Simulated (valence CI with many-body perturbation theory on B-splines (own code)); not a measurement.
**Lr⁷⁰⁺: electric-dipole lines**

Calculated by relativistic CI+MBPT: five valence electrons over a frozen Dirac-Fock core [Ar] 3d10, radial functions for each j: 9 s, 9 p, 8 d, 6 f, 3 g, 1 h, with the one-electron correlation potential Σ1, the two-electron term Σ2, the three-electron term Σ3, Breit, model QED; selected CI, second order for the rest (own B-spline code, finite nucleus).

The last digits are not significant, and no measured levels were compared; by estimate large intervals hold to a few tenths of a per cent, small ones and those within an open d or f shell to about a per cent. Among the levels kept, up to 550 cm⁻¹ of a level comes from second order outside the variational space, and about a tenth of that is noise between levels of different J, which matters for small intervals.

Lines 101 to 150 of 228 in falling wavelength, among levels below 10197 × 10³ cm⁻¹, chosen from the strongest by gf and those to the six lowest levels. Wavelengths and rates use the calculated energies. Electric multipoles are in the length gauge, E1 and E2 with the static RPA response of the core. Weak lines are less certain than strong ones. Lines between different terms over intervals too small for the method are left out, as are lines whose strength nearly cancels. Where a level lies close to another of its J and parity, the split of strength between their lines is uncertain. The highest levels of a list are the least certain.

Levels are named by their leading jj configuration (3d3/2^4 stands for four electrons in 3d with j = 3/2), which in mixed levels can hold well under half, so a name can repeat and another be missing. Letters in brackets count levels of one name in rising energy.

```tsv
λ vac (Å)	Upper	Lower	A (s⁻¹)	S (a.u.) with core polarisation	S without
33.49	(4s 4p1/2^2 4p3/2 4d5/2) J=3/2 [a]	(4s 4p1/2^2 4p3/2^2) J=1/2	1.25e+11	9.24e-03	9.60e-03
33.06	(4s^2 4p1/2 4d3/2 4d5/2) J=7/2	(4s^2 4p1/2 4p3/2 4d3/2) J=7/2	3.20e+11	4.57e-02	4.75e-02
32.97	(4s^2 4p1/2 4p3/2 4d5/2) J=3/2 [a]	(4s^2 4p1/2 4p3/2^2) J=5/2	1.00e+11	7.11e-03	7.41e-03
32.89	(4s^2 4p1/2 4p3/2 4f5/2) J=5/2 [b]	(4s^2 4p1/2 4p3/2 4d3/2) J=3/2 [b]	1.04e+11	1.10e-02	1.15e-02
32.86	(4s^2 4p1/2 4p3/2 4f5/2) J=5/2 [a]	(4s^2 4p1/2 4p3/2 4d3/2) J=5/2 [b]	1.04e+11	1.09e-02	1.14e-02
32.86	(4s^2 4p1/2 4p3/2 4f5/2) J=7/2 [a]	(4s^2 4p1/2 4p3/2 4d3/2) J=5/2 [b]	3.74e+10	5.24e-03	5.45e-03
32.81	(4s^2 4p1/2 4d3/2 4d5/2) J=5/2	(4s^2 4p1/2 4p3/2 4d3/2) J=7/2	5.02e+10	5.25e-03	5.47e-03
32.76	(4s^2 4p1/2 4p3/2 4f5/2) J=7/2 [b]	(4s^2 4p1/2 4p3/2 4d3/2) J=5/2 [b]	2.70e+10	3.75e-03	3.92e-03
32.73	(4s^2 4p1/2 4d3/2 4d5/2) J=9/2	(4s^2 4p1/2 4p3/2 4d3/2) J=7/2	3.16e+11	5.47e-02	5.69e-02
32.70	(4s^2 4p1/2 4p3/2 4d5/2) J=5/2 [a]	(4s^2 4p1/2 4p3/2^2) J=5/2	6.39e+11	6.62e-02	6.89e-02
32.54	(4s^2 4p1/2 4p3/2 4f5/2) J=5/2 [b]	(4s^2 4p1/2 4p3/2 4d3/2) J=5/2 [b]	2.73e+11	2.79e-02	2.90e-02
32.30	(4s^2 4p1/2 4d3/2 4d5/2) J=7/2	(4s^2 4p1/2 4p3/2 4d3/2) J=5/2 [a]	4.19e+11	5.57e-02	5.79e-02
32.29	(4s^2 4p1/2 4p3/2 4d5/2) J=3/2 [a]	(4s^2 4p1/2 4p3/2^2) J=3/2	8.53e+11	5.67e-02	5.89e-02
32.23	(4s 4p1/2^2 4p3/2 4d5/2) J=5/2 [a]	(4s 4p1/2^2 4p3/2^2) J=5/2	9.15e+11	9.07e-02	9.43e-02
32.20	(4s 4p1/2^2 4p3/2 4d5/2) J=1/2	(4s 4p1/2^2 4p3/2^2) J=3/2	1.19e+11	3.94e-03	4.10e-03
32.20	(4s^2 4p1/2 4d3/2 4d5/2) J=5/2	(4s^2 4p1/2 4p3/2 4d3/2) J=3/2 [a]	3.48e+11	3.44e-02	3.58e-02
32.11	(4s^2 4p1/2 4d3/2 4d5/2) J=3/2 [b]	(4s^2 4p1/2 4p3/2 4d3/2) J=1/2 [b]	2.11e+11	1.38e-02	1.44e-02
32.06	(4s^2 4p1/2 4d3/2 4d5/2) J=5/2	(4s^2 4p1/2 4p3/2 4d3/2) J=5/2 [a]	6.73e+11	6.57e-02	6.83e-02
32.06	(4s 4p1/2^2 4p3/2 4d5/2) J=1/2	(4s 4p1/2^2 4p3/2^2) J=1/2	1.42e+12	4.60e-02	4.79e-02
32.03	(4s^2 4p1/2^2 4d5/2) J=5/2	(4s^2 4p1/2^2 4p3/2) J=3/2	1.30e+12	1.27e-01	1.32e-01
32.03	(4s^2 4p1/2 4p3/2 4d5/2) J=5/2 [a]	(4s^2 4p1/2 4p3/2^2) J=3/2	2.52e+11	2.46e-02	2.55e-02
32.02	(4s^2 4p1/2 4d3/2 4d5/2) J=3/2 [b]	(4s^2 4p1/2 4p3/2 4d3/2) J=3/2 [b]	6.85e+11	4.44e-02	4.62e-02
31.91	(4s 4p1/2^2 4p3/2 4d5/2) J=3/2 [b]	(4s 4p1/2^2 4p3/2^2) J=3/2	1.74e+11	1.11e-02	1.16e-02
31.85	(4s^2 4p1/2 4p3/2 4d5/2) J=3/2 [b]	(4s^2 4p1/2 4p3/2^2) J=1/2	1.33e+12	8.51e-02	8.85e-02
31.79	(4s^2 4p1/2 4d3/2 4d5/2) J=3/2 [a]	(4s^2 4p1/2 4p3/2 4d3/2) J=1/2 [a]	3.63e+11	2.30e-02	2.39e-02
31.79	(4s^2 4p1/2 4d3/2 4d5/2) J=3/2 [a]	(4s^2 4p1/2 4p3/2 4d3/2) J=3/2 [a]	9.08e+11	5.76e-02	5.99e-02
31.77	(4s 4p1/2^2 4p3/2 4d5/2) J=3/2 [b]	(4s 4p1/2^2 4p3/2^2) J=1/2	1.10e+12	6.96e-02	7.23e-02
31.74	(4s^2 4p1/2 4p3/2 4f5/2) J=5/2 [c]	(4s^2 4p1/2 4p3/2 4d3/2) J=3/2 [b]	1.53e+12	1.45e-01	1.51e-01
31.69	(4s^2 4p1/2 4p3/2 4d5/2) J=1/2	(4s^2 4p1/2 4p3/2^2) J=1/2	1.70e+12	5.34e-02	5.56e-02
31.66	(4s^2 4p1/2 4d3/2 4d5/2) J=3/2 [a]	(4s^2 4p1/2 4p3/2 4d3/2) J=5/2 [a]	1.79e+11	1.12e-02	1.17e-02
31.65	(4s^2 4p1/2 4p3/2 4f5/2) J=3/2 [b]	(4s^2 4p1/2 4p3/2 4d3/2) J=1/2 [b]	1.13e+12	7.05e-02	7.33e-02
31.61	(4s 4p1/2^2 4p3/2 4d5/2) J=7/2 [a]	(4s 4p1/2^2 4p3/2^2) J=5/2	1.33e+12	1.66e-01	1.73e-01
31.61	(4s^2 4p1/2 4p3/2 4f5/2) J=1/2	(4s^2 4p1/2 4p3/2 4d3/2) J=1/2 [b]	6.76e+11	2.11e-02	2.19e-02
31.59	(4s^2 4p1/2 4d3/2 4d5/2) J=1/2	(4s^2 4p1/2 4p3/2 4d3/2) J=1/2 [a]	1.29e+12	4.01e-02	4.17e-02
31.59	(4s 4p1/2^2 4p3/2 4d5/2) J=5/2 [b]	(4s 4p1/2^2 4p3/2^2) J=3/2	2.20e+12	2.05e-01	2.14e-01
31.59	(4s^2 4p1/2 4d3/2 4d5/2) J=1/2	(4s^2 4p1/2 4p3/2 4d3/2) J=3/2 [a]	3.57e+11	1.11e-02	1.16e-02
31.53	(4s^2 4p1/2 4p3/2 4f5/2) J=1/2	(4s^2 4p1/2 4p3/2 4d3/2) J=3/2 [b]	1.51e+11	4.68e-03	4.87e-03
31.50	(4s^2 4p1/2 4p3/2 4d5/2) J=5/2 [b]	(4s^2 4p1/2 4p3/2^2) J=5/2	4.49e+11	4.16e-02	4.33e-02
31.41	(4s 4p1/2^2 4p3/2 4d5/2) J=3/2 [a]	(4s 4p1/2^2 4p3/2^2) J=5/2	1.99e+11	1.21e-02	1.26e-02
31.27	(4s^2 4p1/2 4p3/2 4d5/2) J=7/2 [b]	(4s^2 4p1/2 4p3/2^2) J=5/2	2.36e+12	2.84e-01	2.96e-01
31.24	(4s^2 4p1/2 4p3/2 4f5/2) J=3/2 [b]	(4s^2 4p1/2 4p3/2 4d3/2) J=5/2 [b]	7.73e+10	4.65e-03	4.84e-03
30.95	(4s^2 4p1/2 4p3/2 4d5/2) J=3/2 [b]	(4s^2 4p1/2 4p3/2^2) J=5/2	1.93e+11	1.13e-02	1.18e-02
30.88	(4s^2 4p1/2 4p3/2 4d5/2) J=5/2 [b]	(4s^2 4p1/2 4p3/2^2) J=3/2	2.45e+12	2.14e-01	2.22e-01
30.82	(4s^2 4p1/2 4p3/2 4f5/2) J=7/2 [b]	(4s^2 4p1/2 4p3/2 4d3/2) J=7/2	7.20e+10	8.32e-03	8.64e-03
30.80	(4s 4p1/2^2 4p3/2 4d5/2) J=7/2 [b]	(4s 4p1/2^2 4p3/2^2) J=5/2	8.95e+11	1.03e-01	1.07e-01
30.38	(4s^2 4p1/2^2 4f5/2) J=5/2	(4s^2 4p1/2^2 4d3/2) J=3/2	1.04e+12	8.62e-02	8.96e-02
30.36	(4s^2 4p1/2 4p3/2 4f5/2) J=5/2 [a]	(4s^2 4p1/2 4p3/2 4d3/2) J=3/2 [a]	1.17e+12	9.68e-02	1.01e-01
30.35	(4s^2 4p1/2 4p3/2 4d5/2) J=3/2 [b]	(4s^2 4p1/2 4p3/2^2) J=3/2	4.13e+08	2.28e-05	2.36e-05
30.23	(4s^2 4p1/2 4p3/2 4f5/2) J=7/2 [a]	(4s^2 4p1/2 4p3/2 4d3/2) J=5/2 [a]	1.38e+12	1.51e-01	1.57e-01
30.20	(4s^2 4p1/2 4p3/2 4d5/2) J=1/2	(4s^2 4p1/2 4p3/2^2) J=3/2	1.81e+11	4.92e-03	5.13e-03
```

The run behind this took 3.9 min of wall time on one thread of Arm Neoverse V1. The host was shared, so the time is rough.
